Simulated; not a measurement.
Be porphine (C20H12BeN4). Charge 0, multiplicity 3. Geometry PBE-D4/def2-SVP, that of the neutral singlet.

```xyz
37

C    -1.266   -1.575   -3.743
C    -1.078   -0.268   -4.106
C    -0.636    0.420   -2.917
C    -0.342    1.776   -2.901
C     0.085    2.444   -1.763
C     0.389    3.855   -1.754
C     0.772    4.156   -0.475
C     0.692    2.922    0.270
C     1.007    2.838    1.618
C     0.932    1.655    2.341
C     1.261    1.576    3.744
C     1.072    0.270    4.108
C     0.631   -0.419    2.918
C     0.338   -1.775    2.902
C    -0.084   -2.445    1.762
C    -0.385   -3.856    1.753
C    -0.764   -4.157    0.473
C    -0.687   -2.923   -0.271
C    -1.004   -2.838   -1.619
C    -0.934   -1.655   -2.341
N    -0.545   -0.428   -1.823
N    -0.267   -1.861    0.517
N     0.542    0.429    1.824
N     0.269    1.861   -0.518
H    -1.597   -2.423   -4.354
H    -1.221    0.206   -5.084
H    -0.452    2.347   -3.833
H     0.314    4.514   -2.628
H     1.083    5.118   -0.053
H     1.331    3.749    2.138
H     1.594    2.424    4.355
H     1.212   -0.205    5.086
H     0.447   -2.346    3.835
H    -0.309   -4.515    2.626
H    -1.073   -5.121    0.050
H    -1.326   -3.750   -2.140
Be    0.000   -0.001    0.000
```

Single mean-field runs in def2-TZVP are fitted with def2-universal-jkfit. At PBE-D4/def2-TZVP the gap within one spin of the charge 0 triplet nearly closes, so an electron or hole may be smeared out by delocalisation error. At PBE0-D4/def2-TZVP a singlet of charge 0 lies 1.93 eV below the triplet at the same geometry.

Question: Estimate the α-spin orbital energies around the gap (eV) with PBE-D4/def2-TZVP, PBE0-D4/def2-TZVP.

Answer: 
```
orbital  PBE-D4/def2-TZVP  PBE0-D4/def2-TZVP
 HOMO−5             -6.22              -7.37
 HOMO−4             -6.21              -7.31
 HOMO−3             -6.08              -7.21
 HOMO−2             -5.47              -6.21
 HOMO−1             -5.08              -5.89
   HOMO             -3.13              -3.67
   LUMO             -3.08              -2.39
 LUMO+1             -1.72              -0.97
 LUMO+2             -0.37               0.65
 LUMO+3             -0.02               0.71
 LUMO+4              0.00               0.80
 LUMO+5              0.35               1.21
 β HOMO             -4.98              -5.65
 β LUMO             -4.91              -4.30
```

Wall times with 37 atoms in the input: PBE0-D4/def2-TZVP single point, 24 s; PBE-D4/def2-TZVP single point, 32 s. They ran on one NVIDIA H100 GPU, with 2 threads of AMD EPYC 7R13. Launch command: `dft run in.yaml --threads 2 --pin off --events-out ev --progress --plain --max-ram 22528MiB --backend cuda --devices 0, --max-vram 18GiB`. This isn't a like-for-like benchmark. The hosts and some GPUs were shared, so the times are rough. The program was a development build.
